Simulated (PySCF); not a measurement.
# 15N chemical shifts

How the numbers were obtained: σ from GIAO-PBE0/pcSseg-1, structure optimised with GFN2-xTB, in PySCF 2.14 (one averaged value for each set of equivalent atoms, one conformer, non-relativistic Hamiltonian, in vacuum).

Shieldings were converted by a linear fit to measured shifts: 15N (scatter 6.3 ppm rms vs CH3NO2, solution or neat liquid). Occasional misses reach two or three times the rms, and more in compound classes unlike the fitted ones.

Question: Give the 15N shifts of `CC(C)(C)c1cnncn1`, `[SiH3]n1cccn1`, `N#C/C=C(\C#N)OC(F)(F)F`, `c1cn(C2CCCC2)nn1`, `c1nncn1C1CCCC1`, `C=C[Si@@H](N)C#N`, `CCc1ncnc(C(F)(F)F)n1`, `N[Si@]([SiH3])(P)C(F)(F)F`.

Answer: 
```csv
compound,environment,δ (ppm)
[CH3:1][C:2]([CH3:3])([CH3:4])[c:5]1[cH:6][n:7][n:8][cH:9][n:10]1,N7: pyridine-type ring nitrogen,54.7
[CH3:1][C:2]([CH3:3])([CH3:4])[c:5]1[cH:6][n:7][n:8][cH:9][n:10]1,N8: pyridine-type ring nitrogen,-2.8
[CH3:1][C:2]([CH3:3])([CH3:4])[c:5]1[cH:6][n:7][n:8][cH:9][n:10]1,N10: pyridine-type ring nitrogen,-97.9
[SiH3:1][n:2]1[cH:3][cH:4][cH:5][n:6]1,N6: pyridine-type nitrogen of an azole,-66.8
[SiH3:1][n:2]1[cH:3][cH:4][cH:5][n:6]1,N2: pyrrole-type ring nitrogen,-190.6
[N:1]#[C:2]/[CH:3]=[C:4](\[C:5]#[N:6])[O:7][C:8]([F:9])([F:10])[F:11],N1: nitrile nitrogen,-74.1
[N:1]#[C:2]/[CH:3]=[C:4](\[C:5]#[N:6])[O:7][C:8]([F:9])([F:10])[F:11],N6: nitrile nitrogen,-79.3
[cH:1]1[cH:2][n:3]([CH:4]2[CH2:5][CH2:6][CH2:7][CH2:8]2)[n:9][n:10]1,N9: pyridine-type nitrogen of an azole,-32.2
[cH:1]1[cH:2][n:3]([CH:4]2[CH2:5][CH2:6][CH2:7][CH2:8]2)[n:9][n:10]1,N10: pyridine-type nitrogen of an azole,-35.8
[cH:1]1[cH:2][n:3]([CH:4]2[CH2:5][CH2:6][CH2:7][CH2:8]2)[n:9][n:10]1,N3: pyrrole-type ring nitrogen,-130.6
[cH:1]1[n:2][n:3][cH:4][n:5]1[CH:6]1[CH2:7][CH2:8][CH2:9][CH2:10]1,N2/3: pyridine-type nitrogen of an azole (×2),-53.3
[cH:1]1[n:2][n:3][cH:4][n:5]1[CH:6]1[CH2:7][CH2:8][CH2:9][CH2:10]1,N5: pyrrole-type ring nitrogen,-191.1
[CH2:1]=[CH:2][Si@@H:3]([NH2:4])[C:5]#[N:6],N6: nitrile nitrogen,-68.8
[CH2:1]=[CH:2][Si@@H:3]([NH2:4])[C:5]#[N:6],"N4: nitrogen bonded to Si, 2 H",-383.6
[CH3:1][CH2:2][c:3]1[n:4][cH:5][n:6][c:7]([C:8]([F:9])([F:10])[F:11])[n:12]1,N4: pyridine-type ring nitrogen,-96.0
[CH3:1][CH2:2][c:3]1[n:4][cH:5][n:6][c:7]([C:8]([F:9])([F:10])[F:11])[n:12]1,N12: pyridine-type ring nitrogen,-110.8
[CH3:1][CH2:2][c:3]1[n:4][cH:5][n:6][c:7]([C:8]([F:9])([F:10])[F:11])[n:12]1,N6: pyridine-type ring nitrogen,-114.1
N[Si@]([SiH3])(P)C(F)(F)F,"nitrogen bonded to Si, 2 H",-381.7
```

Run times: 8 timed runs behind this (PBE0/pcSseg-1 NMR shielding; inputs of 12 to 21 atoms) needed 26 s to 2 min of wall time each (median 41 s), on one thread of various Arm Neoverse and Intel Xeon processors (where recorded). Some hosts were shared with other jobs.
